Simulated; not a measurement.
The first iterations of a band of ClF2GeHO + H2 (8 atoms, charge 0, multiplicity 1).

Computed with RKS PBE0-D4/def2-SVP.

```yaml
movable_images: 5
climbing_image: yes
spring: 5.0 eV/Å²
optimiser: quadratic models (default)
start_path: through a guess of the saddle point
force_threshold: 0.03 eV/Å
iteration_limit: 60
end_points: relaxed
```

Image 0:

```xyz
8
Properties=species:S:1:pos:R:3
Ge -0.175 -0.457 -0.129
O -0.011 -0.228 1.587
H -0.849 -0.042 2.030
Cl 1.727 -0.551 -1.013
F -1.109 0.808 -0.815
F -1.060 -1.884 -0.473
H 1.536 2.689 1.777
H 1.265 1.983 1.864
```

Image 6:

```xyz
8
Properties=species:S:1:pos:R:3
Ge -0.003 0.649 -0.235
O 0.483 0.272 2.169
H 1.179 -0.397 2.178
Cl 1.650 -0.703 -0.459
F -0.532 0.843 -1.873
F -1.382 -0.183 0.413
H 0.257 2.053 0.272
H -0.329 -0.217 2.363
```

| iteration | highest image above the first end (eV) | largest band force component (eV/Å) |
| --- | --- | --- |
| 1 | 106.609 | 646.596 |
| 2 | 39.892 | 176.618 |
| 3 | 22.040 | 110.457 |
| 4 | 8.428 | 52.652 |
| 5 | 3.265 | 23.843 |
| 6 | 2.371 | 18.057 |
| 7 | 1.810 | 10.982 |
| 8 | 1.942 | 6.014 |
| 9 | 1.999 | 4.062 |
| 10 | 1.792 | 2.007 |
| 11 | 1.745 | 0.859 |
| 12 | 1.611 | 0.748 |

Does the band converge within its limit, and where does its top end?

The run converged. It ended after 38 iterations with the highest image 1.596 eV above the first end. Neighbouring images differ by up to 1.5 eV, so the band resolves the path poorly. A vibrational analysis at the climbing image gives one clearly imaginary mode, 1416i cm⁻¹: a first-order saddle point. The orbitals stay closed-shell, which can raise the energy where a bond breaks towards radicals; this wasn't checked here.

Time of the run: 9.7 min on 2 threads of Arm Neoverse V1 (shared host), peak memory 0.27 GiB.
